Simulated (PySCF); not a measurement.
**Telling isomers of C₁₀H₇OP apart by NMR**

One averaged value for each set of equivalent atoms, a single conformation, no solvent model, non-relativistic Hamiltonian. GFN2-xTB structure; NMR shieldings at PBE0/pcSseg-1/GIAO; PySCF 2.14.0 with density-fitted response routines.

Shifts are taken against calculated references (same method and geometry level): TMS for 1H (σref 31.72) and 13C (σref 186.93). Splittings of carbon signals by F and P are missing where no couplings were computed. Where no couplings were computed, multiplicities follow the n + 1 count of equivalent neighbours, and m marks all less simple cases (inequivalent or close neighbours, rings, F or P nearby). Shifts are as computed. Against solution values, carbons near 30 ppm lie about +3 ppm off and those near 130 ppm about +5 ppm. Of 1211 compounds with measured shifts, 218 miss one by over three times the rms of a fit or turn the order of signals round; such compounds aren't used in these exercises.

(1) Tabulate the signals of `O=Cc1cpc2ccccc2c1`, `O=Cc1ccpc2ccccc12`, `O=Cc1pccc2ccccc12` and their relative energies.

(2) What is the quickest way to tell O=Cc1cpc2ccccc2c1 from O=Cc1ccpc2ccccc12?

(3) What is the quickest way to tell O=Cc1cpc2ccccc2c1 from O=Cc1pccc2ccccc12?

(4) What is the quickest way to tell O=Cc1ccpc2ccccc12 from O=Cc1pccc2ccccc12?

Results:

(1) 
```json
{"SMILES": "O=Cc1cpc2ccccc2c1", "carbon types": "3×C 7×CH", "δC": "197.7, 172.4, 163.7, 141.4, 140.8, 139.8, 138.4, 138.1, 135.2, 132.6", "δH": "10.39 (m, 1H), 9.88 (m, 1H), 9.22 (m, 1H), 8.85 (m, 1H), 8.66 (m, 1H), 8.18 (m, 1H), 8.05 (m, 1H)", "E rel. (kcal/mol)": "0.0"}
{"SMILES": "O=Cc1ccpc2ccccc12", "carbon types": "3×C 7×CH", "δC": "200.2, 167.7, 162.1, 147.0, 140.3, 138.8, 135.8, 135.0, 133.5, 130.7", "δH": "11.02 (m, 1H), 10.66 (s, 1H), 9.83 (m, 1H), 8.83 (m, 1H), 8.38 (m, 1H), 8.31 (m, 1H), 8.03 (m, 1H)", "E rel. (kcal/mol)": "2.0"}
{"SMILES": "O=Cc1pccc2ccccc12", "carbon types": "3×C 7×CH", "δC": "200.2, 175.8, 152.8, 145.1, 139.8, 137.9, 137.3, 136.7, 134.5, 132.3", "δH": "10.86 (m, 1H), 10.76 (m, 1H), 9.24 (m, 1H), 8.73 (m, 1H), 8.31 (d, 1H), 8.25 (m, 1H), 8.08 (m, 1H)", "E rel. (kcal/mol)": "2.5"}
```

Energies are electronic energies at PBE0/pcSseg-1 on these geometries, without zero-point or thermal terms, each for the one conformer computed, which needn't be the lowest.

(2) Both give the same number of carbon signals, with the same numbers of each carbon type, so the positions decide. The first has an aromatic CH at 172.4 ppm, the second an aromatic CH at 147.0 ppm. Their most deshielded carbons lie at 197.7 and 200.2 ppm. In the proton spectra the most deshielded non-exchanging signals are 10.39 (m, 1H) and 11.02 (m, 1H).

(3) Both give the same number of carbon signals, with the same numbers of each carbon type, so the positions decide. The first has an aromatic CH at 172.4 ppm, the second a substituted aromatic carbon (C) at 175.8 ppm. Their most deshielded carbons lie at 197.7 and 200.2 ppm. In the proton spectra the most deshielded non-exchanging signals are 10.39 (m, 1H) and 10.86 (m, 1H).

(4) Both give the same number of carbon signals, with the same numbers of each carbon type, so the positions decide. The first has an aromatic CH at 167.7 ppm, the second a substituted aromatic carbon (C) at 175.8 ppm. Their most deshielded carbons lie at 200.2 and 200.2 ppm.

Run times: 3 timed runs behind this (PBE0/pcSseg-1 NMR shielding; inputs of 19 atoms) needed 70 to 77 s of wall time each, on one thread of Arm Neoverse V1 or Arm Neoverse V2 (where recorded). Some hosts were shared, so the times are rough.
